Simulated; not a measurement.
Program: an electronic-structure code. Geometries: PBE0-D4/def2-TZVP. ΔE: electronic, gas phase. CBS: MP2 limit from def2 TZ/QZ plus the TZ coupled-cluster correction, frozen cores. This one scheme is used for every species. Functionals use def2-TZVPP. Elements past krypton have def2 core potentials. For Br, I outer-core shells are correlated without core-valence functions, which leaves a few kJ/mol of doubt a bond. Scalar relativity is left out up to krypton. Each species was taken in one conformer, which may not be the lowest.

Reaction (substitution at a C–C bond): `N=C(Br)CF` + HI → `N=C(Br)I` + fluoromethane

`N=C(Br)CF`:

```xyz
8

N     1.323    0.840   -0.147
C     0.343    0.224    0.312
Br   -0.079    0.082    2.186
C    -0.667   -0.434   -0.582
F    -1.022   -1.674   -0.125
H     1.895    1.296    0.559
H    -1.565    0.192   -0.624
H    -0.228   -0.526   -1.578
```

HI:

Z-matrix (Å, degrees):
```
I
H 1 1.610
```

`N=C(Br)I`:

```xyz
5

N    -0.233   -0.602    0.915
C    -0.122   -0.073   -0.198
Br   -1.119   -0.718   -1.670
I     1.130    1.573   -0.683
H     0.345   -0.181    1.637
```

`CF`:

Z-matrix (Å, degrees):
```
C
F 1 1.376
H 1 1.092 2 109.1
H 1 1.092 2 109.1 3 -120.0
H 1 1.092 2 109.1 3 120.0
```

```csv
level,ΔE (kJ/mol),difference from CCSD(T)/CBS
PBE-D4,24.9,-4.6
revPBE-D4,23.3,-6.2
r2SCAN-D4,32.4,2.9
PBE0-D4,33.3,3.8
r2SCAN0-D4,38.0,8.5
BHLYP-D4,35.9,6.4
BLYP,22.8,-6.7
PBE0,34.5,5.0
BHLYP,41.0,11.5
CAM-B3LYP,40.3,10.8
HF/def2-SVP,65.5,36.0
CCSD/def2-SVP,56.1,26.6
HF/def2-QZVPP,49.3,19.8
MP2/def2-QZVPP,21.6,-7.9
HF/CBS(def2),49.1,19.6
CCSD/CBS(def2),33.8,4.3
CCSD(T)/CBS,29.5,0
```

Largest T1 diagnostic among the species: 0.011.

In def2-TZVPP, CCSD(T) changes the Hartree–Fock value by −15.1 kJ/mol (the triples alone add −4.3 kJ/mol) and MP2 changes it by −25.2 kJ/mol. From PBE to PBE0 (25 % exact exchange), in def2-TZVPP and without D4, ΔE moves by +8.3 kJ/mol. At CCSD(T), def2-SVP lies +23.7 kJ/mol from the extrapolated value and def2-TZVPP +6.3 kJ/mol.

CCSD(T)/CBS has its own doubt, a few kJ/mol and more with outer-core shells, so smaller differences from it don't rank the levels.

Wall-clock times of runs on species here (2 to 8 atoms): revPBE-D4/def2-TZVPP single point (4 runs), 0.3 to 1.5 s each on 2 to 4 threads; PBE0-D4/def2-TZVPP single point (4 runs), 0.35 to 2.7 s each on 2 to 4 threads; r2SCAN0-D4/def2-TZVPP single point (4 runs), 0.6 to 3.9 s each on 2 to 4 threads; CCSD(T)/def2-QZVPP single point (2 runs), 2.6 to 16 s each on 2 threads; MP2/def2-QZVPP single point (2 runs), 14 to 16 s each on 2 to 4 threads; PBE0-D4/def2-TZVP vibrational analysis (4 runs), 3.6 to 86 s each on 2 to 4 threads. They ran on AMD EPYC 7R13 or Intel Xeon Platinum 8488C (where recorded). Some hosts were shared, so the times are rough. The program was a development build.
